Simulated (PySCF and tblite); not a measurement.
Computed ¹H and ¹³C shifts (ppm) of 4 molecules with 5 carbons each, averaged over conformers at 298.15 K: GIAO PBE0/pcSseg-1 on GFN2-xTB geometries, unscaled, against TMS (¹H), TMS (¹³C) at the same level; H on other atoms than carbon is left out (PySCF, tblite).

P. ¹H: 3.50 (3H), 3.43 (2H), 1.48 (2H), 1.43 (2H), 1.00 (3H) ¹³C: 76.6 (1C), 61.0 (1C), 36.1 (1C), 23.8 (1C), 16.3 (1C)
Q. ¹H: 4.86 (2H), 3.57 (2H), 3.49 (3H), 1.61 (2H), 1.07 (3H) ¹³C: 99.7 (1C), 71.9 (1C), 56.4 (1C), 27.1 (1C), 13.5 (1C)
R. ¹H: 2.80 (1H), 2.55 (1H), 2.50 (1H), 2.03 (1H), 1.89 (1H), 1.84 (1H), 1.77 (1H), 1.63 (1H), 1.50 (1H) ¹³C: 36.3 (1C), 35.9 (1C), 33.2 (1C), 32.2 (1C), 30.7 (1C)
S. ¹H: 3.37 (1H), 1.42 (2H), 1.30 (2H), 1.09 (6H) ¹³C: 78.4 (1C), 35.3 (2C), 12.3 (2C)

The molecules:
1. C₅H₁₂GeS, SMILES [GeH3][C@@H]1CCCCS1
2. C₅H₁₂O, SMILES CCC(O)CC
3. n-BuOMe, C5H12O, SMILES CCCCOC
4. C5H12O2, SMILES CCCOCOC

Q: Which spectrum belongs to which molecule?

A: P is 3; Q is 4; R is 1; S is 2.

Assigned:
1. [GeH3:1][C@@H:2]1[CH2:3][CH2:4][CH2:5][CH2:6][S:7]1: ¹³C: 36.3 (C3), 35.9 (C6), 33.2 (C2), 32.2 (C5), 30.7 (C4) ppm.
2. [CH3:1][CH2:2][CH:3]([OH:4])[CH2:5][CH3:6]: ¹³C: 78.4 (C3), 35.3 (C2/C5), 12.3 (C1/C6) ppm.
3. [CH3:1][CH2:2][CH2:3][CH2:4][O:5][CH3:6]: ¹³C: 76.6 (C4), 61.0 (C6), 36.1 (C3), 23.8 (C2), 16.3 (C1) ppm.
4. [CH3:1][CH2:2][CH2:3][O:4][CH2:5][O:6][CH3:7]: ¹³C: 99.7 (C5), 71.9 (C3), 56.4 (C7), 27.1 (C2), 13.5 (C1) ppm.

Unscaled shifts at such levels can be off by 15 ppm or more for ¹³C and 0.8 ppm for ¹H.

For scale, the study of [GeH3][C@@H]1CCCCS1 took 77 s on 1 thread of AMD EPYC 7B13, on a host shared with other jobs (rough), launched as `OMP_NUM_THREADS=1 python ens_run.py task.json out`.
